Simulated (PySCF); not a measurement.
Constitutional and geometric isomers with formula CH3B2N. Isolated molecules, 0 K electronic values unless said otherwise. One relaxed conformer stands for each flexible species; it need not be the lowest. Strings in code marks are SMILES.

Computed with PBE-D3(BJ)/def2-TZVP // PBE0-D3(BJ)/def2-TZVP run with PySCF. All candidates: neutral, multiplicity 1. Delta-SCF ions had no search for a lower state. 

```json
{
 "HOMO–LUMO gap": "3.40 eV",
 "HOMO": "-5.43 eV",
 "vertical ionisation energy (Delta-SCF)": "8.60 eV"
}
```

Identify which member has these values.
A) `NB1B=C1`
B) `B=C=BN`
C) `NC1=BB1`
D) `[H]/B=C\B=N`

B, `B=C=BN`. The others give `NC1=BB1`: 2.51 eV, -5.55 eV, 8.78 eV; `NB1B=C1`: 3.12 eV, -5.98 eV, 9.20 eV; `[H]/B=C\B=N`: 3.02 eV, -5.81 eV, 8.96 eV
